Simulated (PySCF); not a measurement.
Two species compared at the same levels of theory.

First species: C4H10BNO.
SMILES: `CB(C)NC(C)=O`

Second species: C₄H₁₀BNO.
SMILES: `C=C(C)COBN`

Levels: B3LYP/def2-SVPD for dipole moment, HOMO energy, LUMO energy, HOMO–LUMO gap, static isotropic polarisability and electronic spatial extent ⟨r²⟩ about the centre of nuclear charge; TDDFT B3LYP/def2-SVPD for lowest singlet excitation; PBE0-D3(BJ)/def2-SVP for rotational constant A and rotational constant C. Geometries: PBE0-D3(BJ)/def2-SVP. All species are isolated and taken at one optimised geometry, non-relativistic unless stated; the electronic structure was computed with PySCF and density fitting.

The conformers computed, where there is a choice (atom-mapped SMILES and torsion angles):
- `[CH3:1][B:2]([CH3:3])[NH:4][C:5]([CH3:6])=[O:7]`: C1–B2–N4–C5 180°, B2–N4–C5–C6 180°
- `[CH2:1]=[C:2]([CH3:3])[CH2:4][O:5][BH:6][NH2:7]`: C1–C2–C4–O5 -131°, C2–C4–O5–B6 -173°, C4–O5–B6–N7 0°, H–N7–B6–O5 180°, H–N7–B6–O5 -2°

```
                                                         property   column X    column Y
                                                    dipole moment     3.39 D      2.27 D
                                                      HOMO energy   -7.28 eV    -7.07 eV
                                                      LUMO energy   -0.79 eV    -0.08 eV
                                                    HOMO–LUMO gap    6.49 eV     6.99 eV
                                        lowest singlet excitation    4.91 eV     6.43 eV
                                  static isotropic polarisability    76.3 au     78.6 au
electronic spatial extent ⟨r²⟩ about the centre of nuclear charge  979 bohr²  1032 bohr²
                                            rotational constant A  4.625 GHz   6.202 GHz
                                            rotational constant C  1.249 GHz   1.177 GHz
```

(1) Which column belongs to which species?

(2) How does each property change from the first species to the second?

Results:

(1) Column X is the first species and column Y the second. The first has 17 atoms and 54 electrons, the second 17 and 54.

(2) dipole moment -1.12 D; HOMO energy +0.21 eV; LUMO energy +0.71 eV; HOMO–LUMO gap +0.50 eV; lowest singlet excitation +1.52 eV; static isotropic polarisability +2.3 au; electronic spatial extent ⟨r²⟩ about the centre of nuclear charge +53 bohr²; rotational constant A +1.577 GHz; rotational constant C -0.072 GHz.

On the first: The polarisability is 11.31 Å³ as a volume (1 au = 0.148185 Å³), or 1.41 au for each of the 54 electrons. No computed singlet falls in the visible range (750 to 380 nm, 1.65 to 3.26 eV); S1 lies 1.65 eV above its blue end.

On the second: The polarisability is 11.64 Å³ as a volume (1 au = 0.148185 Å³), or 1.46 au for each of the 54 electrons. The principal polarisabilities are 62.5, 76.5 and 96.8 au; their mean is the isotropic value.

Wall time of the runs with 17 atoms in the input: TDDFT B3LYP/def2-SVPD (2 runs), 94 s to 4.6 min each; PBE0-D3(BJ)/def2-SVP geometry optimisation (2 runs), 81 s to 5 min each. They ran on one thread of Arm Neoverse N1 (where recorded). The times give a sense of scale, and aren't a controlled comparison. Some hosts were shared with other jobs.
